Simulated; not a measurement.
All-electron atom: Au LXXVIII in [He].

Calculated with a radial shooting solver on a logarithmic mesh with Libxc functionals: Dirac Kohn-Sham, Wu-Cohen GGA, spin-unpolarised, spherical densities, finite nucleus; Fermi nuclear charge, rms radius 5.4371 fm.

Energy parts (hartree):
total: -6807.2058
kinetic: 8306.1112
electron-nucleus: -15171.4988
Hartree: 113.4879
exchange-correlation: -55.3061

Orbitals (lengths in bohr, moments of r in powers of bohr; <r^-3> diverges for s and p1/2; r(90%) holds 90 % of the orbital's charge):
orbital  occ.  eigenvalue (hartree)  <r^-3>  <1/r>      <r>  r(90%)
1s1/2       2             -3354.662       -  96.04  0.01679  0.0307
2s1/2       0             -846.3702       -  24.92  0.06705   0.105
2p1/2       0             -840.8851       -  24.81  0.05454  0.0904
2p3/2       0             -763.3727   23610  20.26  0.06227   0.100

The highest occupied level is 1s1/2 at -91285 eV. The density falls to 0.001 e/bohr^3 at r = 0.12 bohr. The electron density at the nucleus is 1.785e+06 e/bohr^3.

Time and hardware: the calculation behind this took 0.04 s of wall time on one thread (processor not recorded).
